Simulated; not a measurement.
Reaction (redistribution): `CN[SiH2]NC` + `[F][GaH][SH]` → `CN[SiH2]F` + `C[NH][GaH][SH]`

Program: an electronic-structure code. Geometries: PBE0-D4/def2-TZVP. ΔE: electronic, gas phase. CBS: MP2 limit from def2 TZ/QZ plus the TZ coupled-cluster correction, frozen cores. Functionals use def2-TZVPP. B3LYP here is the variant with VWN-RPA as its local correlation; programs differ in this. For Ga outer-core shells are correlated without core-valence functions, which leaves a few kJ/mol of doubt a bond. Scalar relativity is left out up to krypton. Each species was taken in one conformer, which may not be the lowest.

```tsv
level	ΔE (kJ/mol)
B3LYP-D4	-41.5
ωB97X-V	-40.2
ωB97M-V	-40.9
CCSD(T)/def2-TZVPP	-47.6
```

**Question.** What does CCSD(T)/CBS give? (Best estimate.)

**Answer.** The program gave: -51.7 kJ/mol. The listed levels differ from it by 10.2, 11.5, 10.8, 4.1 kJ/mol.

Largest T1 diagnostic among the species: 0.014.

In def2-TZVPP, CCSD(T) changes the Hartree–Fock value by −4.8 kJ/mol (the triples alone add −0.1 kJ/mol) and MP2 changes it by −5.8 kJ/mol.

CCSD(T)/CBS has its own doubt, a few kJ/mol and more with outer-core shells, so smaller differences from it don't rank the levels.

Wall-clock times of runs on species here (5 to 15 atoms): PBE0-D4/def2-TZVPP single point (4 runs), 2.4 to 4.3 s each; PBE0-D4/def2-TZVP vibrational analysis (3 runs), 77 s to 3.2 min each. They ran on 2 to 4 threads of various AMD EPYC, Arm Neoverse and Intel Xeon processors (where recorded). Some hosts were shared with other jobs. The program was a development build.
